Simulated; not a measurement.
Computed with an electronic-structure code on PBE0-D4/def2-TZVP structures; ΔE is electronic, products minus reactants. CBS: MP2 limit from def2 TZ/QZ plus the TZ coupled-cluster correction, frozen cores. Functionals use def2-TZVPP. B3LYP here is the variant with VWN-RPA as its local correlation; programs differ in this. For Br outer-core shells are correlated without core-valence functions, which leaves a few kJ/mol of doubt a bond. Scalar relativity is left out up to krypton. One conformer a species, not always the lowest.

`C[SiH2]C(O)(F)F` + `FBr` → `C[SiH2]Br` + `OC(F)(F)F`  (formal exchange of groups at the Si–C bond)

| level | ΔE (kcal/mol) |
| --- | --- |
| B3LYP-D4 | -75.4 |
| ωB97X-V | -79.0 |
| B2PLYP | -79.1 |
| PBE0 | -81.7 |
| MP2/def2-TZVPP | -85.1 |
| CCSD(T)/def2-TZVPP | -81.3 |
| HF/def2-QZVPP | -90.0 |
| HF/CBS(def2) | -89.9 |

(1) What does CCSD(T)/CBS give? (An estimate is asked.)

Largest T1 diagnostic among the species: 0.012.

Results:

(1) The program gave: -80.5 kcal/mol. The listed levels differ from it by 5.1, 1.5, 1.4, -1.2, -4.6, -0.8, -9.5, -9.4 kcal/mol.

The D4 term adds +0.8 kcal/mol with B3LYP and +0.5 kcal/mol with PBE0; it sums over pairs of atoms, weighted by their polarisabilities, and B3LYP, whose exchange is more repulsive, gets the larger term. In def2-TZVPP, CCSD(T) changes the Hartree–Fock value by +9.9 kcal/mol (the triples alone add +1.5 kcal/mol) and MP2 changes it by +6.2 kcal/mol. From PBE to PBE0 (25 % exact exchange), in def2-TZVPP and without D4, ΔE moves by −7.0 kcal/mol.

CCSD(T)/CBS has its own doubt, a few kJ/mol and more with outer-core shells, so smaller differences from it don't rank the levels.

Wall times of runs on species here (2 to 12 atoms): PBE0-D4/def2-TZVPP single point (4 runs), 0.45 to 3 s each on 2 to 4 threads; CCSD(T)/def2-QZVPP single point, 3.2 s on one NVIDIA H100 GPU, with 2 threads; PBE0-D4/def2-TZVP relaxation (4 runs), 2.9 to 23 s each on 2 to 4 threads; PBE0-D4/def2-TZVP vibrational analysis (3 runs), 7 to 60 s each on 2 threads. They ran on AMD EPYC 7R13 or Intel Xeon at 2.6 GHz (where recorded). Some hosts and some GPUs were shared, and the program was a development build.
